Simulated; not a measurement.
```yaml
crystal:
  periodic: [false, false, false]
  atoms:
    - {symbol: In, position_ang: [-1.331981, -0.102962, -0.657332]}
    - {symbol: I, position_ang: [-2.552186, 1.908682, -1.925090]}
    - {symbol: I, position_ang: [-2.533000, -2.612050, -0.945519]}
    - {symbol: N, position_ang: [-0.685852, 0.270281, 1.294576]}
    - {symbol: In, position_ang: [1.377318, -0.017052, 0.860857]}
    - {symbol: I, position_ang: [2.381147, -1.843307, 1.786058]}
    - {symbol: I, position_ang: [2.411486, 2.556093, 0.848185]}
    - {symbol: N, position_ang: [0.668072, -0.297351, -1.249506]}
    - {symbol: H, position_ang: [-1.116535, 1.313185, 1.436440]}
    - {symbol: H, position_ang: [-1.147000, -0.437526, 1.894033]}
    - {symbol: H, position_ang: [0.939926, 0.348240, -1.851108]}
    - {symbol: H, position_ang: [0.919675, -1.203386, -1.531383]}
basis:
  gaussian: {orbitals: def2-SVPD}
hamiltonian: {xc: {name: r2SCAN0}}
scf: {omitted_lower_state_checks: [starts]}
relax: {f_tol: 0.0001, max_steps: 1}
output: {forces: true}
```

```sh
$ dft run in.yaml --threads 4 --pin off --events-out ev --progress --plain --max-ram 6963MiB
```

Output, abridged:

```
Functional definition: r2SCAN0
3701 factors; integrals over basis functions are off by at most 1.8e-4 eV
mean field evaluation 1: about -45801.7474 eV, gradient 6.8e1 eV
mean field evaluation 2: about -45790.1439 eV, gradient 9.5e1 eV
mean field evaluation 4: about -45810.8399 eV, gradient 5.7e0 eV
mean field evaluation 8: about -45811.0193 eV, gradient 1.5e-1 eV
mean field evaluation 16: about -45811.0193 eV, gradient 6.5e-5 eV
mean field -45811.01931270 eV, -1683.5239079174 hartree, gradient 6.5e-5 eV, S^2 0.000000; 0 other end points of the search recorded, 0 dependent functions left out
reference -45811.01934530 eV, -1683.5239091154 hartree; 80, 80 occupied and 196, 196 virtual orbitals, 3701 factors
relax step   1: F+E_penalty+E_count = -45811.01931270 eV  Δ(F+E_penalty+E_count) = +0.000e0 eV  max|allowed force component| = 7.038e0 eV/Å  Δτ_max = 0.0000 Å  (27 SCF iters, accepted)
Error: geometry relaxation did not converge after 1 steps: max|allowed force component| = 7.04e0 eV/Å (threshold 1.0e-4). Raise `relax.max_steps` over both its present limit and 1, loosen `relax.f_tol`, or start from a geometry closer to equilibrium. Where this run's directory can be resumed (`checkpoint.write`), a resume goes on for up to `relax.max_steps` more
```

What is wrong with this run?

The relaxation is allowed too few steps for its threshold. The SCF steps converged, but the relaxation ran out of steps.

Timing: the run behind this (12 atoms in its input) lasted 42 s of wall time on 4 threads of Intel Xeon Platinum 8259CL. The host was shared with other jobs. The program was a development build.
